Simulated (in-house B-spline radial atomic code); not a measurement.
Binding energies in Pa80+

NIST's tabulated ground configuration is [Ne] 3s1; each binding energy is the energy of the ion with one electron taken from that subshell, relaxed, less that of the parent. All numbers are computed (Dirac-Hartree-Fock, average of configuration; Fermi nucleus of rms radius 5.69952 fm) with a B-spline radial code for spherical atoms, not measured. Energies include first-order Breit, QED and recoil terms.

```json
{"subshell": "2p1/2", "X-ray name": "L2", "binding energy (eV)": "28131", "-ε (eV)": "28230.7", "relaxation (eV)": "6.2"}
{"subshell": "2p3/2", "X-ray name": "L3", "binding energy (eV)": "24431.9", "-ε (eV)": "24487.1", "relaxation (eV)": "3.8"}
{"subshell": "3s", "X-ray name": "M1", "binding energy (eV)": "11836.2", "-ε (eV)": "11861.6", "relaxation (eV)": "0.2"}
```

Relaxation = -ε minus the binding energy without Breit, QED and recoil terms.

Emission lines follow as differences of binding energies, with λ = 12398.42 eV·Å / E:

```csv
line,holes,energy (eV),wavelength (Å)
L3-M1,2p3/2 → 3s,12595.7,0.98434
```

(1) What does it cost to remove both a 2p3/2 and a 3s electron?

Answers

(1) 36493 eV, which is 225.4 eV more than the two single binding energies together.

Cost: 10 timed runs behind this needed 0.18 to 0.5 s of wall time each (median 0.21 s), on one thread (processor not recorded).
